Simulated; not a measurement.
Problem. All-electron atom: No XXII in [Hg] 5f1. All-electron calculation, scalar-relativistic Kohn-Sham, LDA (Slater exchange, VWN5 correlation), spin-polarised, spherical densities, finite nucleus; open shells are filled with parallel spins first (spin-orbit coupling, left out, can overturn this in heavy ions); Fermi nuclear charge, rms radius 5.9 fm (estimated from 0.836 A^(1/3) + 0.57 fm). Program: a radial shooting solver on a logarithmic mesh with Libxc functionals. Some entries of the table are withheld. Estimate them.

| orbital | occ. | eigenvalue (hartree) | <r> (bohr) | <r^2> (bohr^2) |
|---|---|---|---|---|
| 1s down | 1 | -5524.612 | 0.01162 | 0.0001929 |
| 1s up | 1 | -5524.612 | 0.01162 | 0.0001929 |
| 2s up | 1 | -1091.331 | 0.04873 | 0.002841 |
| 2s down | 1 | -1091.330 | 0.04873 | 0.002841 |
| 2p up | 3 | -872.9896 | 0.04693 | 0.002708 |
| 2p down | 3 | -872.9889 | 0.04693 | 0.002708 |
| 3s up | 1 | -297.9898 | 0.1261 | 0.01826 |
| 3s down | 1 | -297.9796 | 0.1261 | 0.01826 |
| 3p up | 3 | -238.7523 | 0.1329 | 0.02052 |
| 3p down | 3 | -238.7415 | 0.1329 | 0.02052 |
| 3d up | 5 | -195.3101 | 0.1216 | 0.01726 |
| 3d down | 5 | -195.3012 | 0.1216 | 0.01726 |
| 4s up | 1 | -93.41219 | 0.2699 | 0.08223 |
| 4s down | 1 | -93.40490 | 0.2699 | 0.08223 |
| 4p up | 3 | -74.08831 | 0.2954 | 0.09900 |
| 4p down | 3 | -74.08134 | 0.2954 | 0.09899 |
| 4d up | 5 | -57.52011 | 0.3046 | 0.1065 |
| 4d down | 5 | -57.51230 | 0.3045 | 0.1065 |
| 4f up | 7 | -41.04407 | 0.2923 | 0.09886 |
| 4f down | 7 | -41.03339 | 0.2923 | 0.09883 |
| 5s up | 1 | -34.97268 | 0.5353 | 0.3198 |
| 5s down | 1 | -34.94175 | 0.5351 | 0.3196 |
| 5p up | 3 | (1) | 0.5997 | 0.4022 |
| 5p down | 3 | (2) | 0.5995 | 0.4020 |
| 5d up | 5 | -22.37024 | 0.6637 | 0.4957 |
| 5d down | 5 | -22.33118 | 0.6636 | 0.4956 |
| 6s up | 1 | -17.15742 | 0.9768 | 1.057 |
| 6s down | 1 | -17.12465 | 0.9776 | 1.058 |
| 5f up | 1 | -16.41500 | 0.7479 | 0.6355 |
| 5f down | 0 | -16.37535 | 0.7480 | 0.6358 |

Solution. 
(1) 5p up eigenvalue (hartree): -28.46098
(2) 5p down eigenvalue (hartree): -28.42464

The run behind this took 0.31 s of wall time on one thread (processor not recorded).
